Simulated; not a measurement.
All-electron atom: O3+ in [He] 2s1.5 2p1 3p0.5 (fractional occupations, a model configuration). Method: scalar-relativistic Kohn-Sham, PBE, spin-polarised, spherical densities, finite nucleus; open shells are filled with parallel spins first; Fermi nuclear charge, rms radius 2.6991 fm; computed with a radial shooting solver on a logarithmic mesh with Libxc functionals.

Unscreened Slater integrals over Kohn-Sham orbitals (eV). They are taken over the spin-up orbitals. Empty in this configuration: 3s.

F0(3p,3p): 9.1462
F2(3p,3p): 4.6667
F0(3p,2p): 12.172
F2(3p,2p): 2.8051
G0(3p,2p): 1.1270
G2(3p,2p): 1.1991
F0(3p,2s): 11.985
G1(3p,2s): 0.90787
F0(3p,1s): 13.851
G1(3p,1s): 0.97631
F0(3p,3s): 9.2896
G1(3p,3s): 6.2117
F0(2p,2p): 27.976
F2(2p,2p): 13.199
F0(2p,2s): 26.670
G1(2p,2s): 16.049
F0(2p,1s): 38.610
G1(2p,1s): 5.3468
F0(2p,3s): 12.332
G1(2p,3s): 1.1686
F0(2s,2s): 25.805
F0(2s,1s): 36.195
G0(2s,1s): 3.1170
F0(2s,3s): 12.204
G0(2s,3s): 0.91812
F0(1s,1s): 128.81
F0(1s,3s): 13.904
G0(1s,3s): 0.54400
F0(3s,3s): 9.4513

Derived for the open shells (J is the average intra-shell exchange parameter used in DFT+U). 2p: J = F2/5 = 2.640 eV. 3p: J = F2/5 = 0.9333 eV.

The calculation behind this took 0.09 s of wall time on one thread (processor not recorded).
